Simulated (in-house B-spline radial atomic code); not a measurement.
A radial electron density 4πr²n(r) was computed for an atom or ion in its tabulated ground configuration with an all-electron radial atomic-structure program (B-spline basis); method: Dirac-Hartree-Fock, average of configuration. Columns: r (bohr), 4πr²n(r) (electrons per bohr), bar.

```
0.000202    3.913 #
0.000247    5.286 #
0.000301    7.043 ##
0.000367    9.314 ##
0.000448    12.25 ###
0.000547    16.01 ####
0.000667    20.75 #####
0.000814    26.72 ######
0.000993    34.12 ########
 0.00121    43.13 ##########
 0.00148    54.18 ############
  0.0018    66.81 ###############
  0.0022    81.59 ##################
 0.00269    97.91 ######################
 0.00328    114.7 ##########################
   0.004    131.1 ##############################
 0.00488    145.4 #################################
 0.00596    155.9 ###################################
 0.00727    160.6 ####################################
 0.00887      159 ####################################
  0.0108    152.2 ##################################
  0.0132    143.6 #################################
  0.0161    139.2 ################################
  0.0197    144.4 #################################
   0.024    160.3 ####################################
  0.0293    181.1 #########################################
  0.0358    194.4 ############################################
  0.0436    189.7 ###########################################
  0.0532    170.9 #######################################
   0.065    157.6 ####################################
  0.0793    167.1 ######################################
  0.0967    188.1 ###########################################
   0.118    187.2 ##########################################
   0.144    153.8 ###################################
   0.176    123.7 ############################
   0.214    128.3 #############################
   0.262    140.8 ################################
   0.319    119.7 ###########################
    0.39    76.28 #################
   0.476    47.48 ###########
    0.58    34.91 ########
   0.708    22.06 #####
   0.864    8.938 ##
    1.05     2.11 
    1.29   0.2272 
    1.57  0.01227 
    1.92 0.0002341 
    2.34 1.546e-06
```

Q: Which atom or ion is it?
A. Fm28+
B. Es28+
C. No29+
D. Es27+

A: B. The area under the curve, ∫4πr²n dr = ∫r·4πr²n d(ln r) on this logarithmic grid, is 71 electrons, which only this option has. The configuration is [Xe] 4f14 5d3.

Time and hardware: the run behind this took 1.2 s on one thread (processor not recorded).
